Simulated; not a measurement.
Fr42+, configuration [Kr] 4d9.

All-electron calculation, scalar-relativistic Kohn-Sham, LDA (Slater exchange, VWN5 correlation), spin-polarised, spherical densities, finite nucleus; open shells are filled with parallel spins first (spin-orbit coupling, left out, can overturn this in heavy ions); Fermi nuclear charge, rms radius 5.6951 fm. Program: a radial shooting solver on a logarithmic mesh with Libxc functionals.

Energy parts (eV):
| part | energy |
|---|---|
| total | -629670.39 |
| kinetic | 728496.79 |
| electron-nucleus | -1494807.89 |
| Hartree | 145850.03 |
| exchange-correlation | -9209.32 |

Orbitals (lengths in bohr, moments of r in powers of bohr; <r^-3> diverges for s and p1/2; r(max) is where P^2 peaks):
orbital	occ.	eigenvalue (eV)	r(max)	<r^-3>
1s up	1	-103086.8	0.008963	-
1s down	1	-103086.8	0.008963	-
2s up	1	-20382.56	0.05258	-
2s down	1	-20381.30	0.05258	-
2p up	3	-17531.38	0.04428	37550
2p down	3	-17530.29	0.04428	37550
3s up	1	-6406.257	0.1481	-
3s down	1	-6405.424	0.1481	-
3p up	3	-5599.429	0.1493	9063
3p down	3	-5598.541	0.1493	9064
3d up	5	-4846.385	0.1216	1055
3d down	5	-4845.247	0.1217	1055
4s up	1	-2757.009	0.3197	-
4s down	1	-2754.425	0.3197	-
4p up	3	-2468.335	0.3347	2820
4p down	3	-2465.807	0.3347	2819
4d up	5	-2173.414	0.3307	318.3
4d down	4	-2170.871	0.3307	318.2

The highest occupied level is 4d down at -2170.9 eV. Spin moment in Bohr magnetons: 1. For comparison, the ionisation energy in NIST's Atomic Spectra Database is 2182 eV (theoretical). In exact Kohn-Sham theory the highest level is minus the ionisation energy, but local and semilocal functionals leave it too shallow, through self-interaction and a potential that decays too fast; potentials with the right tail come closer. The density falls to 0.001 e/bohr^3 at r = 0.97 bohr. The spin density at the nucleus is -17.92 e/bohr^3 (1s -3.54, 2s -14.95, 3s -3.97, 4s 4.54).

Timing: the calculation behind this took 0.18 s of wall time on one thread (processor not recorded).
